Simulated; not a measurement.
A made-up structure of C2H5OSi (charge +1), closed shell:

C1  (-1.388, -0.201, 0.592)
C2  (-1.234, 0.838, -0.012)
Si3  (0.839, 0.033, 0.154)
O4  (1.165, -0.461, -1.325)
H5  (-1.609, -1.105, 1.127)
H6  (-1.228, 1.768, -0.552)
H7  (1.278, 1.414, 0.377)
H8  (-2.060, 1.010, 0.629)
H9  (1.201, -1.370, -1.633)
(Å)

It is relaxed with PBE-D4/def2-SVP and then PBE0-D4/def2-TZVP. Atoms count as bonded within 1.22 times the sum of their covalent radii (H–H: 0.88 Å). The end point is not checked to be a true minimum.

**Question.** Does its bonding change? (A judgement: the text doesn't fix the answer.)

**Answer.** Computed: Yes. Formed: C1–Si3; broken: C2–Si3.

Where it ends: The first stage lowers the energy by 5.26 eV in 13 steps. It ends as C₂H₅OSi ([CH2][CH][SiH][OH]), total charge +1:
C1  (-1.038, -0.058, 0.096)
C2  (-1.678, 1.059, 0.482)
Si3  (0.666, 0.177, -0.382)
O4  (1.667, -0.933, -0.880)
H5  (-1.539, -1.021, 0.084)
H6  (-1.197, 2.034, 0.502)
H7  (1.283, 1.506, -0.341)
H8  (-2.718, 1.039, 0.794)
H9  (1.518, -1.877, -0.998)
(Å)

Labels in which every atom is bracketed show which atoms are joined, not bond orders.

For scale, one of the runs: PBE0-D4/def2-TZVP relaxation, 160 basis functions, launched by `dft run in.yaml --threads 2 --pin off --events-out ev --progress --plain --max-ram 4352MiB`. Hardware: 2 CPU threads of an Arm Neoverse V2, shared host. Wall time about 26 s.
